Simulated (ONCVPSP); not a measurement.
Pseudopotential generation for bismuth (Bi): ONCV, PBEsol, fully relativistic.

- Element: Bi (Z = 83)
- Generator: ONCVPSP 4.0.1
- Type: optimised norm-conserving Vanderbilt (ONCV)
- Functional: PBEsol
- Relativity: fully relativistic
- Frozen core: [Xe] 4f14
- Valence charge: 15
- Reference configuration: 5d10 6s2 6p3
- Partial waves: 6s: rc 1.50 bohr, ncon 4, nbas 8, qcut 4.3 1/bohr, 2 projectors, debl 2 Ha; 6p: rc 2.30 bohr, ncon 4, nbas 8, qcut 3.6 1/bohr, 3 projectors, debl 3.2 Ha; 5d: rc 1.30 bohr, ncon 5, nbas 8, qcut 7.7 1/bohr, 1 projector; f scattering state at 0.06 Ha: rc 1.85 bohr, ncon 3, nbas 6, qcut 6.1 1/bohr, 2 projectors, debl 1.9 Ha
- Local potential: polynomial inside 1.15 bohr (lpopt 2, dvloc0 0 Ha)
- Core correction: Teter function, fcfact 1.75, rcfact 1.45

Open shells are filled in proportion to 2j + 1.

All-electron outer shells of the reference configuration (PBEsol, scalar-relativistic, ld1.x):

```tsv
shell	level (eV)	outermost node (bohr)	outermost maximum (bohr)
4f	-152.63	–	0.34
5p	-95.82	0.48	0.86
5d	-27.06	0.51	1.03
6s	-14.53	0.98	1.86
6p	-4.60	1.14	2.44
```

Does the generator finish with these settings?

No. ONCVPSP 4.0.1 stopped with "optimize: ERROR ps0norm > uunorm, code will stop": the continuity conditions at rc already need more norm inside rc than the all-electron wave has, so norm conservation cannot be met. It happened in the s channel.

Timing: the ONCVPSP run behind this lasted 0.43 s of wall time on one thread (processor not recorded).
